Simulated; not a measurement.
A made-up structure of CH₃F₂Si (charge -1), singlet:

F1  (0.519, 0.883, -1.614)
C2  (-0.078, 0.641, -0.352)
Si3  (-0.328, -1.280, 0.014)
F4  (-0.812, -1.013, 1.623)
H5  (-1.042, 1.167, -0.362)
H6  (-0.105, -2.632, -0.359)
H7  (1.181, -1.531, 0.297)
(Å)

It is relaxed with PBE-D4/def2-SVPD and then PBE0-D4/def2-TZVPD. Atoms count as bonded within 1.22 times the sum of their covalent radii (H–H: 0.88 Å). The end point is not checked to be a true minimum.

Task: Does its bonding change? (A judgement: the text doesn't fix the answer.)

Result: The calculation gives: No: no bond forms or breaks.

Where it ends: The first stage lowers the energy by 2.05 eV in 15 steps. It ends as CH₃F₂Si ([F][CH][SiH2][F]), total charge -1:
```
7
angstrom
F 0.6718 1.4003 -0.7610
C -0.2372 0.3110 -0.7895
Si -0.0206 -1.1199 0.2044
F -0.2308 -1.2275 1.8569
H -1.2105 0.6616 -1.1320
H -1.0192 -2.1289 -0.2818
H 1.3805 -1.6630 0.1505
```

Labels in which every atom is bracketed show which atoms are joined, not bond orders.

For scale, one of the runs: PBE0-D4/def2-TZVPD relaxation, 187 basis functions, launched by `dft run in.yaml --threads 2 --pin off --events-out ev --progress --plain --max-ram 4352MiB`. The run took about 39 s on 2 CPU threads of an Arm Neoverse V1 (shared host).
